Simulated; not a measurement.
Program: an electronic-structure code. Geometries: PBE0-D4/def2-TZVP. ΔE: electronic, gas phase. CBS: MP2 limit from def2 TZ/QZ plus the TZ coupled-cluster correction, frozen cores. Functionals use def2-TZVPP. HSE06 is defined as in plane-wave codes. Elements past krypton have def2 core potentials. For Au, Br, Ga outer-core shells are correlated without core-valence functions, which leaves a few kJ/mol of doubt a bond. Scalar relativity is left out up to krypton. Each species was taken in one conformer, which may not be the lowest.

`[Br][Au]` + `C[O][Ga]([F])[F]` → `C[O][Au]` + `[F][Ga]([F])[Br]`  (redistribution)

`[Br][Au]`:

```xyz
2

Br   -0.916    0.656   -0.334
Au    0.916   -0.656    0.334
```

`C[O][Ga]([F])[F]`:

Z-matrix (Å, degrees):
```
C
O 1 1.417
H 1 1.095 2 113.3
H 1 1.093 2 109.0 3 -120.8
H 1 1.093 2 109.1 3 120.8
Ga 2 1.750 1 122.4 3 -0.2
F 6 1.729 2 121.3 1 -180.0
F 6 1.739 2 121.5 1 0.1
```

`C[O][Au]`:

```xyz
6

C     0.185    0.451   -0.087
O    -0.266   -0.752   -0.640
Au   -0.876   -2.101    0.642
H     1.064    0.332    0.558
H     0.482    1.076   -0.941
H    -0.589    0.994    0.468
```

`[F][Ga]([F])[Br]`:

```xyz
4

F    -0.912   -1.157    1.009
Ga    0.032   -0.038    0.087
F     1.573    0.382    0.754
Br   -0.694    0.813   -1.850
```

(1) Is it downhill or uphill in electronic energy at CCSD(T)/CBS, and by how much? (An estimate is asked.)

(2) What do these levels give: r2SCAN0-D4, HSE06-D4, ωB97X-V, ωB97M-V, revPBE, BLYP, PBE0, CAM-B3LYP, LC-ωPBE, CCSD(T)/def2-SVP, CCSD/def2-TZVPP, MP2/def2-QZVPP? (Estimate.)

Largest T1 diagnostic among the species: 0.033, so the coupled-cluster value is less sure than usual.

Answers

(1) The program gave: Uphill: ΔE = +1.02 eV.

(2) The calculation gave: r2SCAN0-D4 1.00, HSE06-D4 0.95, ωB97X-V 1.05, ωB97M-V 1.06, revPBE 0.73, BLYP 0.74, PBE0 0.96, CAM-B3LYP 1.03, LC-ωPBE 1.07, CCSD(T)/def2-SVP 0.95, CCSD/def2-TZVPP 1.07, MP2/def2-QZVPP 1.04 eV.

In def2-TZVPP, CCSD(T) changes the Hartree–Fock value by −0.44 eV (the triples alone add −0.09 eV) and MP2 changes it by −0.41 eV. From BLYP to BHLYP (50 % exact exchange), in def2-TZVPP and without D4, ΔE moves by +0.41 eV.

Wall times of runs on species here (2 to 8 atoms): PBE0-D4/def2-TZVPP single point (4 runs), 0.75 to 7 s each on 2 to 4 threads; HSE06-D4/def2-TZVPP single point, 2.6 s on 2 threads; wB97X-V/def2-TZVPP single point (4 runs), 1.9 to 15 s each on 2 to 4 threads; LC-wPBE/def2-TZVPP single point, 6.5 s on 4 threads; PBE0-D4/def2-TZVP relaxation (4 runs), 5.5 s to 2 min each on 2 to 4 threads; PBE0-D4/def2-TZVP vibrational analysis (4 runs), 13 s to 5.2 min each on 2 to 4 threads. The processor wasn't recorded. The program was a development build.
